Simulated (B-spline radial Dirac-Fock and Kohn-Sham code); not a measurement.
Method: Dirac-Fock orbitals of the configuration average with a finite nucleus. Computed with a radial B-spline solver.

Q: This computed X-ray form factor belongs to an atom or ion in its tabulated ground configuration. Which?

```
sin θ/λ (Å⁻¹)      f₀
         0.17  63.723
         0.39  55.625
         0.48  51.545
         0.59  46.540
         0.89  34.740
         1.09  28.827
         1.63  19.015
         2.99  10.879
         3.67   8.271
```

A: Po¹⁸⁺, with 66 electrons in [Kr] 4d10 4f14 5s2 5p4. f₀ tends to the number of electrons as s goes to zero, which the first rows give only roughly, and the rate of fall reflects the nuclear charge, 84.

Q: This computed X-ray form factor belongs to an atom or ion in its tabulated ground configuration. Which?

| sin θ/λ (Å⁻¹) | f₀ |
| --- | --- |
| 0.1 | 18.988 |
| 0.25 | 18.926 |
| 0.3 | 18.894 |
| 1.2 | 17.406 |
| 1.6 | 16.312 |
| 1.8 | 15.703 |
| 3.5 | 10.422 |
| 4 | 9.207 |
| 5 | 7.437 |

A: Db⁸⁶⁺, with 19 electrons in [Ar] 3d1. f₀ tends to the number of electrons as s goes to zero, which the first rows give only roughly, and the rate of fall reflects the nuclear charge, 105.

Q: This computed X-ray form factor belongs to an atom or ion in its tabulated ground configuration. Which?

| sin θ/λ (Å⁻¹) | f₀ |
| --- | --- |
| 0.08 | 12.956 |
| 0.15 | 12.845 |
| 0.3 | 12.404 |
| 0.57 | 11.103 |
| 0.71 | 10.309 |
| 0.88 | 9.352 |
| 1.37 | 7.102 |
| 4.09 | 1.789 |
| 6.34 | 1.103 |

A: Kr²³⁺, with 13 electrons in [Ne] 3s2 3p1. f₀ tends to the number of electrons as s goes to zero, which the first rows give only roughly, and the rate of fall reflects the nuclear charge, 36.
